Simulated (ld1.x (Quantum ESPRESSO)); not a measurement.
**uranium, TM: configuration errors across variants**

- Element: U (Z = 92)
- Generator: ld1.x (Quantum ESPRESSO) 7.5
- Type: norm-conserving Troullier–Martins (Kleinman–Bylander form)
- Functional: PBE
- Relativity: fully relativistic
- Frozen core: [Xe] 4f14 5d10 6s2
- Valence charge: 12
- Reference configuration: 5f3 6p6 6d2 7s1 7p0
- Partial waves: 6p (bound): rc 2.55 bohr; 6d (bound): rc 2.95 bohr; 5f (bound): rc 1.25 bohr; 7s (bound): rc 2.80 bohr
- Local potential: the s channel
- Core correction: none

Open shells are filled in proportion to 2j + 1 (rel_dist='average').

All-electron excitation energies from the reference (eV): (1) 5f3 6p6 6d1 7s2 7p0 -1.968; (2) 5f3 6p6 6d1 7s1 7p0 4.747; (3) 5f3 6p6 6d1 7s0 7p0 16.795; (4) 5f3 6p6 6d1 7s1 7p1 1.156; (5) 5f3 6p6 6d1 7s0 7p1 8.654; (6) 5f4 6p6 6d0 7s2 7p0 -1.922; (7) 5f2 6p6 6d2 7s2 7p0 -0.014.

2 further variants failed, have other tests or too few solved ones, and are left out.

A true bound ghost makes a file unfit for plane-wave use even where its test errors are small: the radial tests pick states by their node count and pass the ghost by. Where a test does run into it, the solver fails or the error is huge.

Errors AE − PS in meV (a dash: test not solved or not reliable):

| change | (1) | (2) | (3) | (4) | (5) | (6) | (7) | bound ghosts |
| --- | --- | --- | --- | --- | --- | --- | --- | --- |
| base | -4.6 | +3.3 | -2.9 | -258 | -435 | -122 | -173 | none |
| wave 6d (bound): rc 2.95 bohr becomes 6d (bound): rc 4.42 bohr | +0.1 | +7.3 | +0.1 | -252 | -429 | -152 | -188 | none |
| wave 5f (bound): rc 1.25 bohr becomes 5f (bound): rc 1.34 bohr | -4.6 | +3.3 | -2.9 | -258 | -435 | -120 | -171 | none |
| wave 6p (bound): rc 2.55 bohr becomes 6p (bound): rc 1.60 bohr | -4.5 | +3.6 | -2.1 | -262 | -443 | -130 | -188 | none |

(1) Give the same row for: local potential the d channel.

Answers

(1) +4.3, -5.8, +18, +56, +99, –, –; bound ghosts: s. Not counted: 5f4 6p6 6d0 7s2 7p0 (solver errors, printed error -918 eV).

Cost: 5 timed runs behind this took 3.7 to 4.4 s of wall time each (median 3.8 s), on one thread (processor not recorded).
